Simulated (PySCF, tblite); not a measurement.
Isomers of C8H9OP, one GFN2-xTB conformer each. Single-point energies are computed at PBE0/pcSseg-1 (PySCF, gas phase, no added dispersion term), electronic only.

```tsv
SMILES	GFN2-xTB relative energy (kcal/mol)
Cc1cpc(C)c(C=O)c1	60.8
C#CP(CC)c1ccoc1	93.1
O=[P@@H]1CCc2ccccc21	1.7
C1=CP(c2ccco2)CC1	57.4
Cc1cc(C)pc(C=O)c1	57.6
O=[PH]1Cc2ccccc2C1	0.0
O=[P@@H]1C[C@@H]1c1ccccc1	42.9
```

Conformers: `[CH3:1][c:2]1[cH:3][p:4][c:5]([CH3:6])[c:7]([CH:8]=[O:9])[cH:10]1` with C5–C7–C8–O9 180°; `[CH:1]#[C:2][P:3]([CH2:4][CH3:5])[c:6]1[cH:7][cH:8][o:9][cH:10]1` with C2–P3–C4–C5 73°, C2–P3–C6–C7 175°; `[O:1]=[P@@H:2]1[CH2:3][CH2:4][c:5]2[cH:6][cH:7][cH:8][cH:9][c:10]21` with O1–P2–C3–C4 -154°, P2–C3–C4–C5 31°, C3–C4–C5–C6 158°, O1–P2–C10–C9 -37°; `[CH:1]1=[CH:2][P:3]([c:4]2[cH:5][cH:6][cH:7][o:8]2)[CH2:9][CH2:10]1` with C2–P3–C4–C5 110°, C1–C2–P3–C4 90°, C2–P3–C9–C10 16°, P3–C9–C10–C1 -19°, C2–C1–C10–C9 13°; `[CH3:1][c:2]1[cH:3][c:4]([CH3:5])[p:6][c:7]([CH:8]=[O:9])[cH:10]1` with P6–C7–C8–O9 0°; `[O:1]=[PH:2]1[CH2:3][c:4]2[cH:5][cH:6][cH:7][cH:8][c:9]2[CH2:10]1` with O1–P2–C3–C4 154°, P2–C3–C4–C5 159°, C8–C9–C10–P2 -159°, O1–P2–C10–C9 -154°; `[O:1]=[P@@H:2]1[CH2:3][C@@H:4]1[c:5]1[cH:6][cH:7][cH:8][cH:9][cH:10]1` with C3–C4–C5–C6 -39°.

Q: What does PBE0/pcSseg-1 give for the same structures?

A: 
```csv
SMILES,PBE0/pcSseg-1 E (Eh),PBE0/pcSseg-1 (kcal/mol),GFN2-xTB (kcal/mol),point group
O=[PH]1Cc2ccccc2C1,-726.23153,0.0,0.0,Cs
O=[P@@H]1CCc2ccccc21,-726.22870,1.8,1.7,C1
Cc1cc(C)pc(C=O)c1,-726.19114,25.3,57.6,–
Cc1cpc(C)c(C=O)c1,-726.19003,26.0,60.8,–
O=[P@@H]1C[C@@H]1c1ccccc1,-726.17270,36.9,42.9,C1
C1=CP(c2ccco2)CC1,-726.16121,44.1,57.4,C1
C#CP(CC)c1ccoc1,-726.10489,79.5,93.1,C1
```

Both levels put the same isomer lowest; measured from each level's own lowest isomer, the values differ by up to 34.8 kcal/mol (Cc1cpc(C)c(C=O)c1: 60.8 against 26.0). As drawn, the lowest has a P=O bond, which the highest lacks; the highest has a C≡C bond, which the lowest lacks. Neighbours under 2.5 kcal/mol apart (O=[PH]1Cc2ccccc2C1 and O=[P@@H]1CCc2ccccc21; Cc1cc(C)pc(C=O)c1 and Cc1cpc(C)c(C=O)c1) can change places with a better method, another conformer or zero-point energy.

Q: Which frontier levels, dipoles and rotational constants go with these structures?

A: 
```json
{"SMILES": "O=[PH]1Cc2ccccc2C1", "HOMO (eV, PBE0/pcSseg-1)": "-7.37", "LUMO (eV)": "-0.71", "dipole (D)": "4.05", "A, B, C (MHz)": "3263, 777.8, 646.9"}
{"SMILES": "O=[P@@H]1CCc2ccccc21", "HOMO (eV, PBE0/pcSseg-1)": "-7.47", "LUMO (eV)": "-0.99", "dipole (D)": "4.50", "A, B, C (MHz)": "2241, 997.9, 716.3"}
{"SMILES": "Cc1cc(C)pc(C=O)c1", "HOMO (eV, PBE0/pcSseg-1)": "-7.02", "LUMO (eV)": "-2.32", "dipole (D)": "4.99", "A, B, C (MHz)": "1539, 1020, 618.3"}
{"SMILES": "Cc1cpc(C)c(C=O)c1", "HOMO (eV, PBE0/pcSseg-1)": "-7.16", "LUMO (eV)": "-2.25", "dipole (D)": "1.57", "A, B, C (MHz)": "1385, 1127, 626.4"}
{"SMILES": "O=[P@@H]1C[C@@H]1c1ccccc1", "HOMO (eV, PBE0/pcSseg-1)": "-6.78", "LUMO (eV)": "-0.43", "dipole (D)": "3.58", "A, B, C (MHz)": "2737, 723.5, 642.0"}
{"SMILES": "C1=CP(c2ccco2)CC1", "HOMO (eV, PBE0/pcSseg-1)": "-6.46", "LUMO (eV)": "-0.35", "dipole (D)": "1.45", "A, B, C (MHz)": "2416, 899.0, 809.8"}
{"SMILES": "C#CP(CC)c1ccoc1", "HOMO (eV, PBE0/pcSseg-1)": "-6.51", "LUMO (eV)": "-0.08", "dipole (D)": "1.23", "A, B, C (MHz)": "2012, 786.5, 626.1"}
```

Q: What happens when harmonic zero-point energies from GFN2-xTB frequencies are added?

A: 
| SMILES | ZPE (kcal/mol) | electronic (kcal/mol) | with ZPE (kcal/mol) |
| --- | --- | --- | --- |
| O=[PH]1Cc2ccccc2C1 | 91.2 | 0.0 | 0.0 |
| O=[P@@H]1CCc2ccccc21 | 91.8 | 1.8 | 2.4 |
| Cc1cc(C)pc(C=O)c1 | 90.6 | 25.3 | 24.7 |
| Cc1cpc(C)c(C=O)c1 | 90.9 | 26.0 | 25.7 |
| O=[P@@H]1C[C@@H]1c1ccccc1 | 90.7 | 36.9 | 36.4 |
| C1=CP(c2ccco2)CC1 | 91.9 | 44.1 | 44.8 |
| C#CP(CC)c1ccoc1 | 89.8 | 79.5 | 78.0 |

The zero-point energies span 2.1 kcal/mol. The order is unchanged.

Q: As an exercise, what shares would exp(−E/RT) give at 1000 K from these electronic energies alone (no entropy, no degeneracies)?

A: RT = 1.987 kcal/mol: O=[PH]1Cc2ccccc2C1 71.0 %, O=[P@@H]1CCc2ccccc21 29.0 %, Cc1cc(C)pc(C=O)c1 under 0.1 %, Cc1cpc(C)c(C=O)c1 under 0.1 %, O=[P@@H]1C[C@@H]1c1ccccc1 under 0.1 %, C1=CP(c2ccco2)CC1 under 0.1 %, C#CP(CC)c1ccoc1 under 0.1 %.

Wall times with 19 atoms in the input, where recorded: PBE0/pcSseg-1 NMR shielding in PySCF (7 runs), 32 s to 2.2 min each. They ran on one thread of Arm Neoverse V1 or Intel Xeon 6975P-C (where recorded). The times give a sense of scale. Some hosts were shared with other jobs.
